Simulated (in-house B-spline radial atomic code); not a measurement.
# RPBE excitations of the bohrium ion Bh⁷⁺

Method: RPBE. Computed with an all-electron radial atomic-structure program (B-spline basis): linear response of the closed shell [Rn] 5f14 with the functional's adiabatic kernel; scalar-relativistic (spin-free one-electron X2C), finite nucleus, no spin-orbit coupling, no double excitations, S, P, D and F terms only; shells from n = 4 respond. Only terms of natural parity with L up to 3 were computed.

Spin-orbit coupling is strong here, so these LS terms don't match observed levels.

Command:
```bash
python run_td.py task.json out
```
Settings (radii: box in bohr, nucleus in fm):
```
Z                        107
electrons                100
configuration            [Rn] 5f14
hamiltonian              x2c
method                   rpbe,pbe
box_radius               12.81
rms_radius               5.97332
intervals                68
```

Cost of the run: 3.2 s on 1 thread of Intel(R) Xeon(R) 6975P-C (Granite Rapids), with other jobs on the host.

The lowest states, in the order of their Tamm-Dancoff energies; the method's threshold (minus the highest occupied level) is 122.19 eV. Labels give the largest channel, * marks a mixed state, and oscillator strengths are full-response dipole values. Semilocal kernels can invert the small singlet-triplet splittings of Rydberg terms. Energies in eV:

```tsv
state	full response	Tamm-Dancoff	oscillator strength
5f → 6d 3P	41.06	41.11	-
5f → 6d 3F	41.58	41.61	-
5f → 6d 1F	?	?	-
5f → 6d 1P	43.70	43.86	0.112
6p → 6d 3P	?	?	-
6p → 6d 3F	46.60	46.65	-
5f → 7s 3F	48.38	48.38	-
```

Where does 5f → 6d 1F lie?

At 42.41 eV in full response, 42.42 eV in Tamm-Dancoff.

Where does 6p → 6d 3P lie?

At 46.31 eV in full response, 46.37 eV in Tamm-Dancoff.

How large is the singlet-triplet splitting of 5f → 6d (F terms) in Tamm-Dancoff?

0.81 eV, from the unrounded values.

What polarisabilities and dispersion coefficient does the method give?

Dipole 2.473 bohr³, quadrupole 2.901 bohr⁵, C6 12.82 hartree·bohr⁶ for two such species.
